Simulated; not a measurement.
Reactions of C$_{2}$H$_{7}$BF$_{2}$Si (`C[SiH2]CB(F)F`).

Isolated molecules relaxed with PBE0-D4/def2-TZVP; ΔE leaves out vibrations. CBS: MP2 limit from def2 TZ/QZ plus the TZ coupled-cluster correction, frozen cores. This one scheme is used for every species, atoms too. DFT in def2-TZVPP. No spin–orbit coupling; open shells (•) take unrestricted orbitals. Spin–orbit coupling would lower the free atoms: a little for B, C, F, Si. Bonds to Br, Se are less sure, by a few kJ/mol each and by 10 to 20 or more in all where they break to atoms, as the def2 sets lack core-valence functions. Scalar relativity is left out up to krypton. Each species was taken in one conformer, which may not be the lowest.

| reaction | B2PLYP (eV) | ωB97X-V (eV) | MP2/CBS(def2) (eV) | CCSD(T)/CBS(def2) (eV) |
| --- | --- | --- | --- | --- |
| `C[SiH2]CB(F)F` + H₂Se → `FB(F)[SeH]` + `C[SiH2]C` | -0.33 | -0.28 | -0.34 | -0.31 |
| `C[SiH2]CB(F)F` → B• + 2 C• + 2 F• + 7 H• + Si• | 53.05 | 53.64 | 54.44 | 53.48 |
| `C[SiH2]CB(F)F` → `C[SiH2]B(F)F` + `[CH2]` (triplet) | 5.30 | 5.50 | 5.63 | 5.42 |
| `C[SiH2]CB(F)F` + H₂ → `CB(F)F` + `C[SiH3]` | -0.21 | -0.15 | -0.05 | -0.12 |
| `C[SiH2]CB(F)F` + `C=N` → `C=NB(F)F` + `C[SiH2]C` | -0.49 | -0.41 | -0.41 | -0.39 |
| `C[SiH2]CB(F)F` + `BS` → `BS[SiH2]C` + `CB(F)F` | -0.49 | -0.46 | -0.53 | -0.49 |
| `C[SiH2]CB(F)F` + H₂ → `FB(F)C[SiH3]` + CH₄ | -0.31 | -0.26 | -0.18 | -0.24 |
| `C[SiH2]CB(F)F` + `PS` → `C[SiH2]SP` + `CB(F)F` | -0.58 | -0.56 | -0.65 | -0.59 |
| `C[SiH2]CB(F)F` + `[SiH3]Br` → `C[SiH2][SiH2]Br` + `CB(F)F` | 0.05 | 0.04 | 0.10 | 0.04 |
| `C[SiH2]CB(F)F` + H₂O → `OB(F)F` + `C[SiH2]C` | -1.17 | -1.10 | -1.05 | -1.06 |

Largest T1 diagnostic: 0.015, for `BS`.

Wall-clock times of runs on species here (2 to 13 atoms): PBE0-D4/def2-TZVPP single point (21 runs), 0.05 to 4.3 s each on 2 to 4 threads, plus one NVIDIA H100 GPU for one of the runs; PBE0-D4/def2-TZVP vibrational analysis (17 runs), 0.15 s to 2.4 min each on 2 to 4 threads. They ran on various AMD EPYC, Arm Neoverse and Intel Xeon processors (where recorded). Some hosts and some GPUs were shared, so the times are rough. The program was a development build.
